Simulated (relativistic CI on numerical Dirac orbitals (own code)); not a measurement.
Method of calculation: Dirac-Coulomb-Breit CI, orbitals from a KLI potential per configuration, model QED, unscaled Slater integrals (own radial code, finite nucleus).

The strongest absorption lines from the ground level of an ion, among the configurations computed and to levels below about 19500 eV (vacuum wavelength in Å, gf): 0.7101 (0.44), 0.7812 (0.67), 0.7818 (1.2), 0.7821 (2), 0.8124 (0.6), 0.9413 (2.2), 0.9571 (0.27), 3.6301 (0.72).

(1) Which ion is it?
A. Rn⁷⁷⁺
B. Fm⁹³⁺
C. Hf⁶⁵⁺
D. Rn⁷⁹⁺

Answers

(1) D. Rn⁷⁹⁺ has 7 electrons and the ground level 2s2 2p3 2P°_3/2; the strongest line goes to 2s2 2p2 3d 2D_5/2. The pattern of lines fixes the number of electrons, and along that sequence the line energies rise steadily with the charge (about as its square where n changes within one kind of shell, about linearly where n is kept but much faster in heavy ions where fine structure, which grows about as Z⁴, sets the gap, and irregularly where shells cross), which fixes Z. Configurations outside the model, such as inner-shell arrays, can give stronger lines. At this charge energies of transitions that change n are usually good to better than 1 %, and those within a shell (Δn = 0) to a few per cent.

LS names give the leading component of a level, which can be under half, so a name can repeat, a term be missing and a line seem to break the LS rules.

Time and hardware: the calculation behind this took 1.1 s of wall time on one thread (processor not recorded).
